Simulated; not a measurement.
Cartesian coordinates in Å:
```
F 2.087 0.902 -0.188
B 0.886 0.400 -0.039
N -0.392 0.688 0.306
C -0.195 -0.690 -0.083
F -0.788 -1.050 -1.275
H -1.185 1.214 0.631
H -0.412 -1.465 0.649
```

Charge 0, multiplicity 1.

(1) List the B3LYP/def2-TZVPP orbital energies in eV. (Estimate.)

Results:

(1) Computed: Occupied: -672.39, -671.23, -390.39, -279.60, -185.65, -33.64, -32.65, -25.97, -18.40, -16.27, -15.35, -14.15, -13.33, -12.97, -12.61, -11.45, -9.95, -8.81, -8.05. Lowest empty: 0.29, 0.43, 1.03, 1.79, 2.87, 3.41, 3.52, 3.91.

B3LYP here is the variant with VWN-RPA as its local correlation; programs differ in this.
